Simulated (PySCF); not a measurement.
Orbital gap (eV) of eight silicon and germanium compounds: PBE beside ωB97X, computed with PySCF for isolated molecules in the bases named; differences from unrounded values. The eight are the first of their class met in an unordered collection, after screening for sound electronic states; none was chosen by its value. Each molecule has one DFT geometry for both levels.

```json
[
 {"molecule": "SiH2Br2, SMILES Br[SiH2]Br", "basis": "def2-TZVPD", "ωB97X": "12.04"},
 {"molecule": "Se(OH)(OSiH3) (H4O2SeSi), SMILES O[Se]O[SiH3]", "basis": "def2-TZVP", "ωB97X": "9.95"},
 {"molecule": "Si(Cl)2(SiH3)2 (Cl2H6Si3), SMILES [SiH3][Si]([SiH3])(Cl)Cl", "basis": "def2-TZVP", "ωB97X": "10.97"},
 {"molecule": "C2H7NSi2, SMILES C[Si@@H]1N=C[SiH2]1", "basis": "def2-TZVP", "ωB97X": "10.17"},
 {"molecule": "C₂H₁₀FNSi₂, SMILES CC[SiH2][Si@@H](N)F", "basis": "def2-TZVP", "ωB97X": "12.13"},
 {"molecule": "H₇NO₂Si₂, SMILES [Si@@H](O[SiH3])(N)O", "basis": "def2-TZVP", "ωB97X": "12.78"},
 {"molecule": "C3H8O2Si, SMILES OC[SiH]1COC1", "basis": "def2-TZVP", "ωB97X": "11.80"},
 {"molecule": "ClH₅SSi₂, SMILES [SiH3]S[SiH2]Cl", "basis": "def2-TZVP", "ωB97X": "11.85"}
]
```

Problem. Estimate the PBE values and say how PBE differs from ωB97X over the set. (An estimate is asked for; the answer gives what the named calculation found.)

Solution. 
```json
[
 {"molecule": "SiH2Br2, SMILES Br[SiH2]Br", "PBE": "5.63", "difference": "-6.41"},
 {"molecule": "Se(OH)(OSiH3) (H4O2SeSi), SMILES O[Se]O[SiH3]", "PBE": "3.16", "difference": "-6.79"},
 {"molecule": "Si(Cl)2(SiH3)2 (Cl2H6Si3), SMILES [SiH3][Si]([SiH3])(Cl)Cl", "PBE": "4.82", "difference": "-6.15"},
 {"molecule": "C2H7NSi2, SMILES C[Si@@H]1N=C[SiH2]1", "PBE": "3.13", "difference": "-7.03"},
 {"molecule": "C₂H₁₀FNSi₂, SMILES CC[SiH2][Si@@H](N)F", "PBE": "5.71", "difference": "-6.42"},
 {"molecule": "H₇NO₂Si₂, SMILES [Si@@H](O[SiH3])(N)O", "PBE": "5.92", "difference": "-6.86"},
 {"molecule": "C3H8O2Si, SMILES OC[SiH]1COC1", "PBE": "4.89", "difference": "-6.91"},
 {"molecule": "ClH₅SSi₂, SMILES [SiH3]S[SiH2]Cl", "PBE": "5.39", "difference": "-6.46"}
]
```
PBE lies below ωB97X in 8 and above it in 0 of the eight; the mean signed difference is -6.63 and the largest -7.03 eV.
